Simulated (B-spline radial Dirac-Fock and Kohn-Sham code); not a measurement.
**Fr 4f7/2: cross section and angular parameters**

System: the free francium atom in the configuration [Rn] 7s1; threshold 268.0 eV (tabulated edge). Level of theory: Dirac-Hartree-Slater photoionisation with a Latter tail; cross sections with all multipoles, angular parameters from the dipole term and its interference with E2; an atomic code on a B-spline grid.

| hν (eV) | σ (kb) | β | γ | δ |
| --- | --- | --- | --- | --- |
| 296 | 167 | 1.516 | 0.092 | -0.004 |
| 300 | 192 | 1.791 | 0.093 | -0.002 |
| 400 | 2200 | 0.400 | -0.005 | 0.004 |
| 505 | 2520 | 0.341 | -0.020 | 0.009 |
| 600 | 2120 | 0.460 | -0.027 | 0.014 |
| 1000 | 772 | 0.823 | 0.001 | 0.040 |
| 1486.9 | 266 | 0.991 | 0.109 | 0.066 |
| 1520 | 250 | 0.997 | 0.118 | 0.068 |
| 1570 | 227 | 1.006 | 0.131 | 0.070 |
| 1620 | 207 | 1.013 | 0.145 | 0.073 |
| 2540 | 50.3 | 1.058 | 0.413 | 0.114 |
| 2850 | 34.2 | 1.053 | 0.500 | 0.128 |
| 4000 | ? | ? | ? | ? |
| 4390 | 7.42 | 0.987 | 0.868 | 0.192 |
| 6240 | 1.96 | 0.897 | 1.185 | 0.266 |
| 7130 | 1.16 | 0.857 | 1.304 | 0.301 |
| 8047.8 | 0.718 | 0.820 | 1.410 | 0.337 |
| 9251.7 | 0.407 | 0.777 | 1.527 | 0.383 |
| 9860 | 0.313 | 0.757 | 1.579 | 0.406 |
| 10100 | 0.284 | 0.750 | 1.598 | 0.415 |
| 11400 | 0.171 | 0.712 | 1.691 | 0.462 |
| 11500 | 0.165 | 0.709 | 1.698 | 0.466 |
| 13700 | 0.0786 | 0.655 | 1.825 | 0.543 |

Question: Give the values at 4000 eV.

Answer: σ = 10.4 kb, β = 1.006, γ = 0.785, δ = 0.175.

Values without a named source are computed, but for edge energies of neutral atoms, which are taken from tables.
